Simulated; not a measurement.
Values are calculated unless marked as measured or tabulated.
All-electron atom: Ir9+ in [Xe] 4f14 (the NIST ground configuration). Level of theory: Dirac Kohn-Sham, exchange-only PBE, spin-unpolarised, spherical densities, point nucleus (a radial shooting solver on a logarithmic mesh with Libxc functionals).

Normalised radial functions P(r) = r R(r) (large component), r in bohr:

r           5p1/2    5d3/2    5d5/2
0.001499   0.0132   0.0001   0.0000
0.001731   0.0154   0.0001   0.0000
0.001983   0.0180   0.0001   0.0000
0.002272   0.0210   0.0001   0.0001
0.002624   0.0248   0.0002   0.0001
0.003006   0.0291   0.0003   0.0001
0.003444   0.0342   0.0004   0.0002
0.003977   0.0408   0.0005   0.0003
0.004557   0.0481   0.0007   0.0004
0.005221   0.0569   0.0010   0.0006
0.006029   0.0679   0.0015   0.0009
0.006908   0.0802   0.0020   0.0014
0.007978   0.0955   0.0029   0.0020
0.00914    0.1123   0.0041   0.0029
0.01047    0.1315   0.0057   0.0042
0.01209    0.1545   0.0081   0.0062
0.01385    0.1785   0.0112   0.0088
0.01587    0.2043   0.0156   0.0125
0.01833    0.2325   0.0219   0.0180
0.021      0.2587   0.0300   0.0252
0.02406    0.2824   0.0407   0.0349
0.02779    0.3015   0.0558   0.0487
0.03184    0.3104   0.0743   0.0658
0.03677    0.3054   0.0991   0.0891
0.04212    0.2825   0.1281   0.1167
0.04826    0.2378   0.1625   0.1499
0.05574    0.1638   0.2041   0.1907
0.06386    0.0687   0.2466   0.2331
0.07316   -0.0465   0.2888   0.2762
0.08449   -0.1799   0.3277   0.3175
0.0968    -0.3004   0.3520   0.3455
0.1118    -0.3985   0.3551   0.3543
0.1281    -0.4393   0.3279   0.3338
0.1467    -0.4092   0.2643   0.2778
0.1695    -0.2883   0.1544   0.1756
0.1942    -0.0966   0.0147   0.0416
0.2224     0.1432  -0.1471  -0.1174
0.2569     0.3980  -0.3181  -0.2902
0.2943     0.5791  -0.4502  -0.4290
0.3372     0.6470  -0.5237  -0.5139
0.3894     0.5583  -0.5119  -0.5178
0.4461     0.3229  -0.4050  -0.4267
0.5152    -0.0450  -0.1977  -0.2343
0.5903    -0.4368   0.0634   0.0171
0.6763    -0.7959   0.3523   0.3026
0.781     -1.0682   0.6435   0.5975
0.8948    -1.1818   0.8631   0.8270
1.025     -1.1493   0.9969   0.9749
1.184     -0.9851   1.0265   1.0211
1.356     -0.7596   0.9522   0.9606
1.554     -0.5229   0.8022   0.8199
1.795     -0.3088   0.6002   0.6220
2.056     -0.1635   0.4074   0.4279
2.375     -0.0705   0.2354   0.2508
2.721     -0.0266   0.1209   0.1307
3.117     -0.0082   0.0529   0.0580
3.6       -0.0019   0.0180   0.0202
4.124     -0.0004   0.0053   0.0060

5p1/2: eigenvalue -197.13 eV, 3 radial nodes at r = 0.0694, 0.205, 0.507 bohr, <r> = 1.01 bohr, 90 % of the charge inside 1.44 bohr. 5d3/2 (empty): eigenvalue -130.17 eV, 2 radial nodes at r = 0.197, 0.572 bohr, <r> = 1.27 bohr, 90 % of the charge inside 1.83 bohr. 5d5/2 (empty): eigenvalue -127.87 eV, 2 radial nodes at r = 0.201, 0.585 bohr, <r> = 1.29 bohr, 90 % of the charge inside 1.86 bohr.

Timing: the run behind this took 0.25 s of wall time on one thread (processor not recorded).
